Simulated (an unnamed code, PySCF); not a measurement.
Al2(mu-NH2)2(Me)4 (C₄H₁₆Al₂N₂), SMILES [CH3][Al]([CH3])[NH2].[CH3][Al]([CH3])[NH2] (of the two monomers; the molecule is their bridged dimer), neutral, multiplicity 1.

Coordinates come from a ωB97X-D3(BJ)/def2-SVP optimisation. The isomer is the one that the SMILES or the coordinates give; other isomers of the formula were not compared. The values are those of a single conformer.

Vertical ionisation energy (IE) and electron affinity (EA) in eV. Rows of orbital energies are one-electron estimates. Where ΔSCF, EOM or ADC give a negative EA the extra electron is unbound and the value depends on the basis.

```csv
level,IE,EA
"−ε(HOMO), −ε(LUMO), HF/def2-SVP (PySCF)",10.41,-3.50
"ΔSCF, PBE0/def2-SVPD (unnamed code), final states of multiplicity 2 and 2",8.87,-0.63
```

What vertical singlet–triplet gap does ΔSCF give with PBE0/def2-SVPD (unnamed code)? (The exact figures need the calculation; the answer reports its results.)

6.14 eV (triplet above singlet where positive).
